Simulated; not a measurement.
Calculated with an electronic-structure code (gas phase, PBE0-D4/def2-TZVP geometries, no zero-point term in ΔE). CBS: MP2 limit from def2 TZ/QZ plus the TZ coupled-cluster correction, frozen cores. This one scheme is used for every species. Functionals use def2-TZVPP. One conformer a species, not always the lowest.

Consider the hydrogenolysis of a B–Cl bond: `SCBCl` + H₂ → `BCS` + HCl.

```csv
species,CAM-B3LYP energy (Eh)
`SCBCl`,-923.81663
H₂,-1.17158
`BCS`,-464.12688
HCl,-460.83220
```

(1) Work out ΔE.

Largest T1 diagnostic among the species: 0.011.

## Answers

(1) ΔE = (-464.12688) + (-460.83220) − (-923.81663) − (-1.17158) = 0.02913 Eh = +18.3 kcal/mol. CCSD(T)/CBS gives +20.0 kcal/mol.

In def2-TZVPP, CCSD(T) changes the Hartree–Fock value by +4.1 kcal/mol (the triples alone add +1.2 kcal/mol) and MP2 changes it by +6.0 kcal/mol. From r2SCAN to r2SCAN0 (25 % exact exchange), in def2-TZVPP and without D4, ΔE moves by −0.9 kcal/mol. Leaving LDA and LC-ωPBE aside and taking each functional with its dispersion term where it has one, the values, not all of them listed here, spread over 3.0 kcal/mol, from BHLYP-D4 to revPBE-D4. LDA lies +1.0 kcal/mol from PBE without D4.

Wall-clock times of runs on species here (2 to 8 atoms): revPBE-D4/def2-TZVPP single point (4 runs), 0.1 to 3.3 s each; PBE0-D4/def2-TZVP relaxation (4 runs), 0.15 s to 2 min each. They ran on 2 threads of Arm Neoverse V1 or Intel Xeon Platinum 8259CL (where recorded). Some hosts were shared, and the program was a development build.
